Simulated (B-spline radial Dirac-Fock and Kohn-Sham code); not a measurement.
Db³⁺: input and output of one calculation

ΔSCF core binding energies without Breit or QED terms, calculated with a radial finite-basis atomic code. Keys: rel is the Hamiltonian (dirac, or spin-free x2c and nr, where L3 and M5 stand for the whole 2p and 3d shells), method is hf or an exchange,correlation pair (spin-unpolarised, also for the hole states), nuc the nuclear model, radius_factor scales its radius, rmax is the box in bohr, h the logarithmic mesh step, order the B-spline order, points the quadrature points per cell, c_factor scales the speed of light, and damp, ndamp, maxit and tol steer the iteration. The run stops when the commutator error falls below 10·tol·max(1, Z/10), or the numerical noise floor, and the energy has settled to about 1e-8 Ha; the virial ratio is −V/T.

Input (task.json):

```json
{"items": [{"Z": 105, "q": 3, "cfg": [[1, 0, 2], [2, 0, 2], [2, 1, 6], [3, 0, 2], [3, 1, 6], [3, 2, 10], [4, 0, 2], [4, 1, 6], [4, 2, 10], [4, 3, 14], [5, 0, 2], [5, 1, 6], [5, 2, 10], [5, 3, 14], [6, 0, 2], [6, 1, 6], [6, 2, 2]], "A": 268, "rrms": 5.9599, "do": "settings", "holes": ["K", "L3", "M5"],
  "settings": [{"rel": "dirac", "method": "hf", "nuc": "fermi", "radius_factor": 1.0, "rmax": 45.0, "h": 0.3, "order": 8, "points": 10, "c_factor": 1.0, "maxit": 60, "damp": 0.0, "ndamp": 3, "tol": 1e-08}]}]}
```

Command: `python xray2_run.py task.json out`

Ground-state iterations:

```
iter   energy (Ha)        error
   1   -39691.05660091  6.53e+00
   2   -39696.20265671  3.50e-01
   3   -39696.49235274  1.15e-01
   4   -39696.52167555  4.73e-02
   5   -39696.52439093  2.65e-02
   6   -39696.53276367  6.44e-03
   7   -39696.53330337  7.82e-05
   8   -39696.53330344  6.15e-06
   9   -39696.53330344  1.14e-06
  10   -39696.53330344  3.45e-08
```

The ground state converged in 10 iterations, with total energy -39696.53330 Ha, virial ratio 1.74838 and highest orbital energy -31.36 eV. ΔSCF binding energies: K (1s) 161945.6 eV, L3 (2p3/2) 23517.1 eV, M5 (3d5/2) 5198.4 eV.
